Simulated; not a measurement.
The numbers below are computed, except where a source is named.
Question: Valence configurations of Fm+ (all share [Rn]). Level of theory: scalar-relativistic Kohn-Sham, PBEsol, spin-polarised, spherical densities, point nucleus; open shells are filled with parallel spins first (spin-orbit coupling, left out, can overturn this in heavy ions) (a radial shooting solver on a logarithmic mesh with Libxc functionals). Order these by energy: 5f11.5 6d0.5 7s1; 5f12 7p1; 5f12 6d1; 5f10 7s1 7p2; 5f12 7s1; 5f11.5 7s1.5; 5f13; 5f11.5 6d0.5 7s0.5 7p0.5; 5f11 7s1.5 7p0.5; 5f11.5 7s1 7p0.5.

Answer: From the lowest, in eV above it: 5f12 7s1 0.000; 5f13 0.245; 5f11.5 7s1.5 1.540; 5f11.5 6d0.5 7s1 2.611; 5f12 6d1 3.388; 5f11.5 7s1 7p0.5 3.568; 5f12 7p1 4.593; 5f11.5 6d0.5 7s0.5 7p0.5 5.073; 5f11 7s1.5 7p0.5 6.364; 5f10 7s1 7p2 22.645. NIST lists [Rn] 5f12 7s1 as the ground configuration; this level of theory agrees among the configurations tried. The energies are those of spherical high-spin densities, not of single terms.

Time and hardware: 10 timed runs behind this took 0.51 to 0.56 s of wall time each (median 0.53 s), on one thread (processor not recorded).
